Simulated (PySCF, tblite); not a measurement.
Isomers of C5H11NO2Si. Method: GFN2-xTB as coded in tblite; computed harmonic values from a numerical Hessian at the method's own geometry, unscaled. Errors from tens to a few hundred cm⁻¹ against measured bands are possible. Modes of hydrogen on silicon can be 10 to 20 % off. One conformer each.

Electronic energies: PBE0/pcSseg-1 single points on the GFN2-xTB geometries (PySCF, gas phase).

```csv
SMILES,"electronic energy, lowest = 0 (kcal/mol)"
C=N[SiH2]C(=O)OC(C)C,46.1
C/C(=N/[SiH3])[C@@H](C)OC=O,44.4
CO[C@@H]1[C@@H]([SiH3])[C@H]1C(N)=O,57.6
C[Si@@H]1NCC[C@H]1C(=O)O,0.0
CC[C@@H]1C[Si@H](C(N)=O)O1,17.6
```

How do GFN2-xTB zero-point energies change the relative energies?

```
                             SMILES  ZPE (kcal/mol)  of it from modes above 1550 cm⁻¹  electronic (kcal/mol)  with ZPE, lowest = 0 (kcal/mol)  lowest mode (cm⁻¹)  rings
           C[Si@@H]1NCC[C@H]1C(=O)O            99.2                              49.9                    0.0                              0.0                  52      1
         CC[C@@H]1C[Si@H](C(N)=O)O1            99.1                              50.1                   17.6                             17.4                  40      1
        C/C(=N/[SiH3])[C@@H](C)OC=O            94.2                              49.0                   44.4                             39.4                  42      0
               C=N[SiH2]C(=O)OC(C)C            95.1                              50.1                   46.1                             42.0                  8i      0
CO[C@@H]1[C@@H]([SiH3])[C@H]1C(N)=O            94.9                              47.7                   57.6                             53.3                  68      1
```

The zero-point energies span 5.0 kcal/mol, from `C/C(=N/[SiH3])[C@@H](C)OC=O` to `C[Si@@H]1NCC[C@H]1C(=O)O`. Slightly imaginary modes are left out of the zero-point energy: `C=N[SiH2]C(=O)OC(C)C` 8.2i cm⁻¹. The order is unchanged.

And how do the electronic energies of GFN2-xTB itself compare?

`C[Si@@H]1NCC[C@H]1C(=O)O` 0.0; `CC[C@@H]1C[Si@H](C(N)=O)O1` 11.9; `C/C(=N/[SiH3])[C@@H](C)OC=O` 11.0; `C=N[SiH2]C(=O)OC(C)C` 28.9; `CO[C@@H]1[C@@H]([SiH3])[C@H]1C(N)=O` 33.1 kcal/mol, lowest = 0. Against the energies above, taken from the same isomer `C[Si@@H]1NCC[C@H]1C(=O)O`, the largest difference is 33.4 kcal/mol.

What do entropy and thermal enthalpy add at 298.15 K and 1 bar (rigid rotor, harmonic oscillator, one conformer each)?

```csv
SMILES,point group,symmetry number,S (cal/(mol K)),H − H(0) (kcal/mol),ZPE + H − H(0) − TS (kcal/mol)
C[Si@@H]1NCC[C@H]1C(=O)O,C1,1,101.7,7.31,76.2
CC[C@@H]1C[Si@H](C(N)=O)O1,C1,1,104.4,7.54,75.5
C/C(=N/[SiH3])[C@@H](C)OC=O,C1,1,107.9,8.12,70.2
CO[C@@H]1[C@@H]([SiH3])[C@H]1C(N)=O,C1,1,102.5,7.61,72.0
```

Not tabulated: `C=N[SiH2]C(=O)OC(C)C` (lowest mode only 8i cm⁻¹).

Wall times with 20 atoms in the input: PBE0/pcSseg-1 NMR shielding in PySCF (5 runs), 37 s to 2.7 min each. They ran on one thread of various Arm Neoverse and Intel Xeon processors. The hosts were shared, so the times are rough.
